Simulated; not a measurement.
Question: Es37+, 62 electrons, occupied as [Kr] 4d10 4f14 5s2. All-electron calculation, Dirac Kohn-Sham, AM05, spin-unpolarised, spherical densities, point nucleus. Program: a radial shooting solver on a logarithmic mesh with Libxc functionals. Some entries of the table are withheld. Estimate them.

| orbital | occ. | eigenvalue (eV) | <r^2> (bohr^2) | <r> (bohr) |
|---|---|---|---|---|
| 1s1/2 | 2 | -140138.7 | 0.0002106 | 0.01217 |
| 2s1/2 | 2 | -27928.81 | 0.003063 | 0.05021 |
| 2p1/2 | 2 | -27027.64 | 0.002075 | 0.04023 |
| 2p3/2 | 4 | -21471.09 | 0.003231 | 0.05147 |
| 3s1/2 | 2 | -8097.755 | 0.01985 | 0.1311 |
| 3p1/2 | 2 | -7691.472 | 0.01769 | 0.1226 |
| 3p3/2 | 4 | -6380.951 | 0.02368 | 0.1426 |
| 3d3/2 | 4 | -5763.317 | (1) | (2) |
| 3d5/2 | 6 | -5509.072 | (3) | (4) |
| 4s1/2 | 2 | -2989.583 | 0.08913 | (5) |
| 4p1/2 | 2 | -2802.793 | 0.08782 | 0.2776 |
| 4p3/2 | 4 | -2438.696 | 0.1120 | 0.3142 |
| 4d3/2 | 4 | -2149.470 | 0.1078 | (6) |
| 4d5/2 | 6 | -2083.224 | 0.1148 | (7) |
| 4f5/2 | 6 | -1704.003 | 0.1005 | 0.2954 |
| 4f7/2 | 8 | -1685.078 | 0.1035 | 0.3001 |
| 5s1/2 | 2 | -1475.225 | 0.3132 | 0.5299 |

Answer: 
(1) 3d3/2 <r^2> (bohr^2): 0.01756
(2) 3d3/2 <r> (bohr): 0.1223
(3) 3d5/2 <r^2> (bohr^2): 0.01913
(4) 3d5/2 <r> (bohr): 0.1281
(5) 4s1/2 <r> (bohr): 0.2808
(6) 4d3/2 <r> (bohr): 0.3062
(7) 4d5/2 <r> (bohr): 0.3164

The run behind this took 0.15 s of wall time on one thread of Intel Xeon Platinum 8488C. The host was shared, so the time is rough.
